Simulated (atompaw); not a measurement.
# PBE PAW (atompaw) dataset for radium (Ra), scalar-relativistic all-electron reference.

The input file (atompaw 4.2.0.5):

```
Ra 88
GGA-PBE scalarrelativistic loggrid 2001 logderivrange -5 5 251
7 7 6 4 0 0
7 1 0
6 2 0
0 0 0
c
c
c
c
c
v
v
c
c
c
c
v
v
c
c
c
v
c
2
3.00 2.70 2.25 2.75
n
n
y
3.15
n
custom rrkj gramschmidtortho sinc
bessel
2.05
2.55
3.00
3.00
3.00
3.00
PWSCFOUT
UPFDX 0.0125d0 UPFXMIN -7.d0 UPFZMESH 88.d0
END
```

Command:

```bash
atompaw < Ra.input > Ra.log
```

Output (summary file):

```
[... start of the log left out ...]
   Valence                  :     -910.78251822402956

 PAW parameters:
       lmax =            2
         rc =    3.0148020275862750
        irc =         1527
   rc_shape =    2.7176902524774609
    rc_vloc =    2.2547255710377425
    rc_core =    2.7555469164983912
   Vloc: truncated form - Vps(r)=A.sin(qr)/r for r<rc
   Projector type: RRKJ pseudization + Gram-Schmidt ortho.
   Sinc^2 compensation charge shape zeroed at   2.7177E+00

 Number of basis functions     6
 No.   n  nodes  l      Energy         Cp coeff         Occ
  1    6    5    0   -0.2569944E+01  0.1000000E+01  0.2000000E+01
  2    7    6    0   -0.2411979E+00  0.1455558E-01  0.2000000E+01
  3    6    4    1   -0.1218562E+01  0.1000000E+01  0.6000000E+01
  4    7    5    1   -0.7413575E-01 -0.6236847E+00  0.0000000E+00
  5    6    3    2   -0.9641899E-01  0.1000000E+01  0.0000000E+00
  6  999    4    2    0.3150000E+01  0.1577084E+00  0.0000000E+00

 Eigenvalues of overlap operator (in the basis of projectors):
    1       -1.34620528E+00
    2        7.56196898E-02
    3        1.06236455E-01
    4        1.91637103E+00
    5        3.46043886E+00
    6        2.32972739E+01

The overlap operator has at least one negative eigenvalue!
It might be not positive definite...
Program is stopping.
This probably means that your projectors are too similar
or that your PAW basis is incomplete.
Advice: try to change your input parameters (f.i. : reference energies).
```

The run stopped because the overlap operator built from these waves and projectors is not positive definite.

The run took about 9.4 s on one core of a shared server CPU.
